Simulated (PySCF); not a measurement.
Geometry (Å), X unknown:
```tsv
atom	x	y	z
X1	2.02	1.36	-2.47
C2	0.85	0.57	-1.04
C3	1.68	-0.40	-0.23
C4	0.79	-1.00	0.86
C5	0.26	0.12	1.76
C6	-0.55	1.10	0.92
C7	-1.72	0.38	0.27
C8	-1.20	-0.74	-0.62
C9	-0.39	-1.73	0.21
C10	-0.30	-0.14	-1.71
C11	0.35	1.71	-0.17
H12	2.07	-1.20	-0.87
H13	2.53	0.11	0.23
H14	1.37	-1.71	1.46
H15	-0.36	-0.30	2.55
H16	1.10	0.64	2.24
H17	-0.92	1.91	1.56
H18	-2.32	1.08	-0.32
H19	-2.37	-0.04	1.05
H20	-2.04	-1.26	-1.10
H21	-1.02	-2.17	0.98
H22	-0.02	-2.54	-0.42
H23	-0.88	0.56	-2.33
H24	0.07	-0.93	-2.37
H25	-0.22	2.42	-0.76
H26	1.19	2.24	0.29
```

Total charge 0, multiplicity 1, GFN2-xTB geometry.

GIAO shieldings of the other atoms, PBE, x2c-TZVPall-2c with free s on X and pcSseg-1 elsewhere, two-component X2C with screened spin–orbit coupling, gas phase (PySCF).

```tsv
atoms	spin-free (ppm)	with spin–orbit (ppm)
C2	98.1	111.1
C3/C10/C11	126.8	127.4
C4/C6/C8	141.8	142.6
C5/C7/C9	140.7	141.4
H12/H13/H23/H24/H25/H26	29.06	29.02
H14/H17/H20	29.44	29.48
H15/H19/H21	29.81	29.75
H16/H18/H22	29.74	29.73
```

The difference holds spin–orbit coupling.

Task: What is X, and roughly what is its own shielding with spin–orbit coupling?

Result: X is bromine (Br); σ = 2040 ppm at X1. The compound is SMILES Br[C@]12C[C@H]3C[C@H](C[C@H](C3)C1)C2, C₁₀H₁₅Br.

Time and hardware: of two timed runs behind this (inputs of 26 atoms), the shorter took 84 s of wall time and the longer 2.5 min, on one thread of AMD EPYC 7B13. The hosts were shared with other jobs.
